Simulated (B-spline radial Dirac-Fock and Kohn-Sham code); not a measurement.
**Kohn-Sham estimates against Dirac-Fock for the levels of No⁺**

System: the No⁺ ion in the configuration [Rn] 5f14 7s1.

The density-functional columns are spherical, spin-unpolarised Dirac-Kohn-Sham results without Breit or QED terms: −ε is minus the orbital energy of the initial state and ΔSCF the difference of two total energies. The reference in the last column comes from Dirac-Fock energy differences between relaxed states, corrected for Breit and QED terms. All numbers are from a radial finite-basis atomic code, in eV; a selection of levels is shown. For the 1s level of heavy atoms much of the gap between ΔSCF and the reference is the Breit and QED part, -1065.5 eV here; for other levels the error of the functional can be larger.

| level | PBE −ε | PBE ΔSCF | LDA −ε | LDA ΔSCF | Dirac-Fock |
| --- | --- | --- | --- | --- | --- |
| K | 149474.5 | 150399.3 | 149368.6 | 150289.2 | 149211.4 |
| L1 | 29082.2 | 29260.0 | 29063.6 | 29241.8 | 29242.3 |
| L2 | 28196.2 | 28435.4 | 28186.3 | 28425.6 | 28267.6 |
| L3 | 21710.2 | 21880.0 | 21707.1 | 21877.1 | 21861.8 |
| M1 | 7575.1 | 7626.6 | 7570.2 | 7621.8 | 7695.4 |
| M2 | 7157.6 | 7214.6 | 7155.3 | 7212.5 | 7250.0 |
| M3 | 5623.4 | 5669.2 | 5622.9 | 5668.8 | 5723.2 |
| M4 | 4967.3 | 5023.9 | 4967.6 | 5024.3 | 5041.9 |
| M5 | 4677.3 | 4730.4 | 4677.7 | 4730.8 | 4756.3 |
| N1 | 2042.0 | 2063.1 | 2039.9 | 2061.0 | 2114.5 |
| N2 | 1845.4 | 1866.8 | 1844.5 | 1865.9 | 1906.4 |
| N3 | 1425.2 | 1443.6 | 1424.5 | 1443.0 | 1484.9 |
| N4 | 1115.7 | 1134.5 | 1115.7 | 1134.6 | 1160.1 |
| N5 | 1042.0 | 1060.1 | 1042.0 | 1060.2 | 1086.1 |
| N6 | 634.1 | 653.7 | 634.6 | 654.2 | 656.9 |
| N7 | 613.3 | 632.6 | 613.9 | 633.2 | 636.7 |
| O1 | 476.1 | 486.2 | 476.5 | 486.6 | 505.2 |
| O2 | 393.6 | 403.5 | 394.3 | 404.2 | 417.1 |
| O3 | 283.0 | 292.0 | 283.0 | 292.0 | 308.4 |
| O4 | 162.5 | 171.1 | 162.7 | 171.2 | 178.5 |
| O5 | 146.3 | 154.7 | 146.4 | 154.8 | 162.2 |
| O6 | 13.95 | 21.12 | 14.22 | 21.40 | 17.66 |
| O7 | 11.62 | 18.66 | 11.88 | 18.93 | 15.40 |
| P2 | 45.62 | 52.06 | 46.06 | 52.52 | 51.15 |
| P3 | 29.13 | 34.89 | 29.46 | 35.26 | 33.75 |
| Q1 | 9.78 | 12.92 | 10.10 | 13.19 | 11.83 |

Question: Order the estimates of the K (1s) level by their distance from the Dirac-Fock value, nearest first.
A. PBE ΔSCF
B. PBE −ε
C. LDA −ε
D. LDA ΔSCF

Answer: C (157.1 eV), B (263.0 eV), D (1077.8 eV), A (1187.9 eV).

An eigenvalue near the reference for a deep level is a cancellation of errors: it lacks relaxation, carries self-interaction and omits Breit and QED terms.

For the outermost level NIST gives 12.93 ± 0.04 eV (theoretical); the differences from it are PBE −ε -3.15, PBE ΔSCF -0.01, LDA −ε -2.83, LDA ΔSCF +0.26, Dirac-Fock -1.10 eV.

Values without a named source are computed, but for edge energies of neutral atoms, which are taken from tables.
